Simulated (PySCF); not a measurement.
BHFBr, SMILES BrBF. Atoms are numbered in the order given.

```xyz
4

B     -0.5522    -1.0980     0.0000
H     -1.7100    -1.3499     0.0000
F      0.3426    -2.0582     0.0000
Br     0.0397     0.7247     0.0000
```
Charge 0, spin multiplicity 1.

Geometry: B3LYP-D3(BJ)/def2-TZVP.

Calculation: HF/def2-TZVPD (PySCF).

Mulliken values depend strongly on the basis, most of all with diffuse functions as here. Atomic charges (e):

| atom | IAO | meta-Löwdin | Mulliken |
|---|---|---|---|
| B1 | 0.45 | … | 0.46 |
| H2 | -0.01 | … | 0.06 |
| F3 | -0.36 | … | -0.30 |
| Br4 | -0.08 | … | -0.22 |

Question: Fill in the missing entries. (An estimate is asked for; the answer gives what the named calculation found.)

Answer: 
- B1, meta-Löwdin: 0.45
- H2, meta-Löwdin: -0.01
- F3, meta-Löwdin: -0.33
- Br4, meta-Löwdin: -0.11
